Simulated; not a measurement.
Species: C₄H₄N, charge -1, multiplicity 1. It need not be the lowest isomer of its formula. Whether it binds its extra electron was not tested at this geometry. 
Structure (B3LYP-D3(BJ)/def2-TZVP minimum search):
```
C
C 1 1.3423
H 1 1.0971 2 118.95
C 2 1.3993 1 120.30 3 180.00
N 4 1.1730 2 172.72 1 180.00
C 1 1.5152 3 112.68 2 -180.00
H 6 1.0918 1 110.85 3 180.00
H 6 1.0996 7 108.10 1 -122.78
H 6 1.0996 7 108.10 8 -114.45
```
Charge -1, spin multiplicity 1.

Basis-set convergence of Hartree-Fock and CCSD correlation energies (hartree) with the program. Correlated levels leave the core frozen unless marked. No spin-orbit coupling. Non-relativistic. This anion needs diffuse functions, which these sets lack.

The Hartree-Fock reference is unstable (checked in the largest basis), which strains HF and MP2. 

```json
[
 {"basis": "cc-pVDZ", "functions": "-", "E(HF)": "-208.19298", "E(corr, CCSD)": "-0.72133"},
 {"basis": "cc-pVTZ", "functions": "206", "E(HF)": "?", "E(corr, CCSD)": "?"}
]
```

Complete the blanks.


- cc-pVTZ, E(HF): -208.25208
- cc-pVTZ, E(corr, CCSD): -0.86126
